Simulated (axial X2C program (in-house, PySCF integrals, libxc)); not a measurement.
The numbers below are computed, except where a source is named.
**LrNC⁺: input and output of an open-shell CI run**

Program: an axial X2C code built on PySCF integrals.

Input and command:
```json
{"zs": [103, 7, 6], "q": 1, "bas": ["dyall-v3z", "dyall-v3z", "dyall-v3z"], "r0": 2.17, "metal": 0, "shells": [[2, [0, 1, 2], 0], [0, [0], 1], [1, [1], 0]], "fix": 0, "emax": 3.2, "nroots": 6, "r2": 1.17}
```
```bash
python soci.py task.json out
```

Keys: zs atomic numbers; q charge; bas basis sets; r0 starting distance in Å; metal index of the metal atom; shells open shells as [l, |m| values, electrons]; fix electron count of the first shell held; emax energy window in eV; nroots roots for each Ω; r2 second bond in Å, held.

Output at Lr–N–C held linear, bonds 2.102 and 1.170 Å (the second held):

```
average of configuration d0 s1 p(π)0
basis functions 280  fitting functions 1494
iter      average energy  largest gradient
   1     -37730.562373956   3.64e+01
   2     -37731.299366434   3.59e+01
   3     -37732.060050223   3.55e+01
   4     -37733.022449749   3.35e+01
   5     -37734.209014692   2.73e+01
   6     -37735.304071328   1.80e+01
   7     -37736.049983238   5.81e+00
   8     -37736.072316991   1.02e+00
   9     -37736.235711594   1.84e+00
  10     -37736.288780158   2.08e+00
  11     -37736.334348932   1.25e+00
  12     -37736.348793307   5.41e-01
  13     -37736.350153981   1.72e-01
  14     -37736.350863778   4.38e-02
  15     -37736.351031292   3.60e-02
  16     -37736.351058336   1.40e-02
  17     -37736.351063602   9.07e-03
  18     -37736.351063980   2.67e-03
  19     -37736.351064101   1.73e-03
  20     -37736.351064135   3.70e-04
  21     -37736.351064143   1.65e-04
  22     -37736.351064145   8.44e-05
  23     -37736.351064145   4.98e-05
  24     -37736.351064145   3.19e-05
  25     -37736.351064145   5.70e-06
converged
CI levels
2*Omega        energy/Eh    cm-1   g(par)  dipole/D  leading shell counts
    1    -37736.35106414        0   1.990   -4.578  {'0 1 0': 1.0}
    3    -37736.26377982    19157   2.062   -5.887  {'1 0 0': 1.0}
    1    -37736.25455170    21182   0.416   -3.001  {'1 0 0': 1.0}
    5    -37736.25165441    21818   6.002   -5.866  {'1 0 0': 1.0}
    3    -37736.23511096    25449   3.940   -4.438  {'1 0 0': 1.0}
```

Dipoles in the output refer to the first atom as origin, so for this ion they depend on that choice.

There is no dynamic correlation: spin–orbit spacings and, for f shells, spacings inside one term are the most reliable numbers, splittings between terms come out too wide, and energies between configurations are not reliable, so the lowest level need not be the ground state of the molecule. For d shells the ligand-field splittings (σ, π, δ) and their order can be off by a thousand cm⁻¹ or more. At most 6 roots were kept for each Ω > 0 (twice that for Ω = 0) within 3.2 eV of the lowest, so higher up levels can be missing between those listed; levels with Ω > 0 are doubly degenerate and listed once, Ω = 0 levels singly. States that fill the shells left empty in the average are placed too high. The molecule was held linear; bending was not examined.

The calculation behind this (3 atoms in its input) took 4.4 s on one thread of Arm Neoverse V1. The host was shared, so the time is rough.
